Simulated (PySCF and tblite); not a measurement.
C₅H₄O₂, numbered as in [O:1]=[CH:2][c:3]1[cH:4][cH:5][cH:6][o:7]1. Level: PBE0-D3(BJ)/def2-TZVP (IEF-PCM, chloroform)//PBE0-D3(BJ)/def2-SVP, thermal terms from GFN2-xTB, symmetry numbers and mirror pairs counted. Conformers within 3 kcal/mol (GFN2-xTB free energy) were kept, 8 at most. GIAO shieldings: PBE0/pcSseg-1 (IEF-PCM, chloroform). Couplings: B3LYP/pcJ-1 (gas phase; spin-dipole term only for pairs with B, N, F, Si or P). Shifts are against TMS (¹H), TMS (¹³C) at the same level. Run with PySCF (density fitting) and tblite.

Torsions listed: O1–C2–C3–O7.

Two conformers hold nearly all the population. I: 0°; δ(C4) = 132.15 ppm. II: 180°; δ(C4) = 123.86 ppm. The average over the ensemble at 298.15 K is 129.00 ppm.

Task: What populations and free-energy difference follow from a two-state model?

Result: p(I) = (129.00 − 123.86)/(132.15 − 123.86) = 0.62, so K = p(II)/p(I) = 0.61 and G(II) − G(I) = −RT ln K = 0.29 kcal/mol. The weights computed directly are 62.0 % and 38.0 %.

The run behind this (11 atoms in its input) took 68 s of wall time on one thread of Intel Xeon 6975P-C. The host was shared with other jobs, which can slow a run.
